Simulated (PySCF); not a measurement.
C2H5F3Si, SMILES CC[Si](F)(F)F. Heavy atoms are numbered as in [CH3:1][CH2:2][Si:3]([F:4])([F:5])[F:6]. Hydrogens are named by the atom that carries them.

Geometry: B3LYP-D3(BJ)/def2-SVP. One conformer was computed; it need not be the lowest.

Calculation: PBE/def2-TZVP (PySCF).

ESP charges are fitted to the potential on shells at 1.4 to 2.0 van der Waals radii. Atomic charges (e), one atom of each kind:

| atom | ESP fit | IAO | meta-Löwdin | Löwdin |
|---|---|---|---|---|
| C1 (CH3) | -0.21 | -0.42 | -0.34 | -0.32 |
| C2 (CH2) | -0.19 | -0.61 | -0.49 | -0.39 |
| Si3 | 0.81 | 1.76 | 1.59 | -0.12 |
| F4 | -0.26 | -0.51 | -0.47 | 0.05 |
| H on C1 | 0.07 | 0.15 | 0.12 | 0.13 |
| H on C2 | 0.08 | 0.17 | 0.14 | 0.16 |

Computed Mayer and Wiberg (Löwdin basis) orders of the bonds:
```json
[
 {"bond": "C1–C2", "Mayer": "0.99", "Wiberg": "1.31"},
 {"bond": "C2–Si3", "Mayer": "1.03", "Wiberg": "1.13"},
 {"bond": "Si3–F4", "Mayer": "1.16", "Wiberg": "1.73"},
 {"bond": "Si3–F5", "Mayer": "1.17", "Wiberg": "1.74"},
 {"bond": "Si3–F6", "Mayer": "1.16", "Wiberg": "1.73"}
]
```
